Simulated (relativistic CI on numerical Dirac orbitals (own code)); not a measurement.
## At XIX: q coefficients and field-shift factors

These numbers are calculated, not measured: Dirac-Coulomb-Breit CI, orbitals from a KLI potential per configuration, derivatives by finite differences, unscaled Slater integrals, QED left out (own radial code, finite nucleus).

CI space (outside the closed core [Kr] 4d10): 4f14 5s2 5p5, 4f14 5s 5p6, 4f14 5s2 5p4 5d, 4f14 5s 5p5 5d, 4f13 5s2 5p6, 4f14 5s2 5p4 5f. Double excitations out of closed p, d and f shells are left out; levels of such configurations are missing from the list, as are those of other unlisted configurations, and high levels can miss mixing partners.

With x = (α/α₀)² − 1 an excitation energy changes as ω = ω₀ + qx; K = 2q/ω₀ is the relative enhancement. Terms are leading LS components, so labels can repeat. The field-shift factor is F = δν/δ⟨r²⟩ for the transition from the lowest level.

Lowest level 4f14 5s2 5p5 2P°_3/2.

```tsv
Level	ω₀ (cm⁻¹)	q (cm⁻¹)	F (GHz/fm²)
4f14 5s2 5p5 2P°_1/2	292262	389900	-120
4f14 5s2 5p4 5d 4D_3/2	618278	22290	23.1
4f14 5s2 5p4 5d 4P_1/2	623463	63550	-103
4f14 5s2 5p4 5d 4D_5/2	625246	28760	22.9
4f14 5s2 5p4 5d 4F_7/2	638341	26150	23.5
4f14 5s2 5p4 5d 2P_1/2	662999	177700	-325
4f14 5s2 5p4 5d 2F_7/2	672049	68650	26.5
4f14 5s2 5p4 5d 2D_3/2	672742	28980	23.4
4f14 5s2 5p4 5d 4F_9/2	675823	69690	27.6
4f14 5s2 5p4 5d 2D_5/2	730659	73960	27.2
4f14 5s2 5p4 5d 2D_3/2	751038	90260	19.4
4f14 5s2 5p4 5d 2D_5/2	765284	101200	15.2
4f14 5s 5p6 2S_1/2	774486	333100	-689
4f14 5s2 5p4 5d 4D_1/2	890885	413200	-97.4
4f14 5s2 5p4 5d 4D_3/2	910355	414900	-95.2
4f14 5s2 5p4 5d 4F_5/2	930702	409000	-93.9
4f14 5s2 5p4 5d 2G_7/2	935694	412100	-95.1
4f14 5s2 5p4 5d 4D_7/2	954142	460600	-91.6
4f14 5s2 5p4 5d 2P_3/2	970846	462100	-92.1
4f14 5s2 5p4 5d 2F_5/2	979077	461100	-91.6
4f14 5s2 5p4 5d 2G_9/2	981035	460500	-91.1
4f14 5s2 5p4 5d 2D_5/2	993140	457800	-90.2
4f13 5s2 5p6 2F°_7/2	1000328	-247800	96.9
```

At this charge energies of transitions that change n are usually good to better than 1 %, and those within a shell (Δn = 0) to a few per cent.

(1) Which transition from the lowest level has the largest |K|?

Results:

(1) 4f14 5s2 5p5 2P°_1/2 at 292262 cm⁻¹, K = 2.67.
